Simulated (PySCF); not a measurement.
Compound: C₃H₅NO₂Si.
Structure used (GFN2-xTB), in Å, numbered top down from 1:
```
atom  x, y, z in Å
Si1    2.3787   -0.1198    0.1319
O2     0.9540    0.6762   -0.1096
C3    -0.2512    0.1539   -0.0474
C4    -1.4791    0.8490   -0.2594
C5    -2.4129   -0.1215   -0.0848
O6    -1.8227   -1.2838    0.2035
N7    -0.4773   -1.1069    0.2252
H8     2.5287   -1.1780   -0.8609
H9     2.4192   -0.6561    1.4877
H10    3.2560    1.0233   -0.0837
H11   -1.6083    1.8827   -0.4960
H12   -3.4839   -0.1196   -0.1326
```

Probes without a nucleus sit at each ring's centroid and 1 Å off its mean plane on both sides; NICS is minus the shielding there, NICSzz its component along the normal. Level: GIAO PBE0/pcSseg-1 (PySCF, non-relativistic, gas phase) on the GFN2-xTB geometry, one conformer.

Ring bond lengths (Å), with Mayer bond orders in brackets: C3–C4 1.427 (1.20), C4–C5 1.358 (1.59), C5–O6 1.335 (1.09), O6–N7 1.357 (0.99), N7–C3 1.310 (1.56).

Q: What do the NICS probes read (ppm)?

A: 
```csv
ring,type,NICS(0),"NICS(1), two faces","NICS(1)zz, two faces",rms pucker (Å),"centre to ring atoms, mean (Å)"
C3–C4–C5–O6–N7,5-membered ring with N and O; formal bonds all aromatic,-11.8,-10.1 / -10.1,-24.2 / -24.2,0.00,1.15
```

Q: What do they say, and how far can they be read as aromaticity?

A: 
- C3–C4–C5–O6–N7: mean NICS(1)zz -24.2 ppm, shielded. For a flat ring without four-coordinate atoms the NICS criterion counts such a value as aromatic.

Q: How equal are the bonds by HOMA? HOMA = 1 − mean of α(R − Ropt)² over the ring bonds, with Krygowski's 1993 parameters (CC: Ropt 1.388 Å, α 257.7 Å⁻²; CN: Ropt 1.334 Å, α 93.52 Å⁻²; CO: Ropt 1.265 Å, α 157.38 Å⁻²; NO: Ropt 1.248 Å, α 57.21 Å⁻²).

A: 
- C3–C4–C5–O6–N7: HOMA 0.57; the largest term is that of C5–O6, α(R − Ropt)² = 0.77.

Q: At the second NICS(1) probe listed for ring C3–C4–C5–O6–N7, 1 Å off the ring, what do the in-plane components average?

A: The isotropic value is a third of the trace: (3 × -10.1 − (-24.2))/2 = -3.0 ppm.

Q: List the ring angles and the Hirshfeld charges of the ring atoms.

A: 
- C3–C4–C5–O6–N7: C3 110.6° (+0.111 e), C4 103.0° (-0.103 e), C5 110.2° (+0.030 e), O6 109.2° (-0.031 e), N7 107.1° (-0.144 e); sum 540.0° against 540° for a flat convex ring.

Q: How shielded are the nuclei of the rings and their hydrogens (means over atoms taken as equivalent)?

A: 
```csv
atoms,environment,σ isotropic (ppm),"principal values of the symmetric part, first atom (ppm)"
C3,aromatic carbon bearing oxygen,11.3,"-75.8, 25.7, 84.0"
C4,aromatic CH carbon,82.5,"7.1, 86.7, 153.8"
C5,aromatic CH next to a ring oxygen,20.5,"-65.1, 20.0, 106.6"
O6,ring oxygen,-21.6,"-141.0, -91.5, 167.8"
N7,pyridine-type nitrogen,-102.2,"-287.8, -95.3, 76.4"
H11,aromatic hydrogen,25.56,"23.4, 26.5, 26.8"
H12,aromatic hydrogen,23.38,"21.7, 23.7, 24.7"
```

Timing: the PBE0/pcSseg-1 NMR shielding run behind this (12 atoms in its input) took 15 s (wall time) on one thread of Arm Neoverse V1, with a peak memory of 0.7 GiB. The host was shared, so the time is rough.
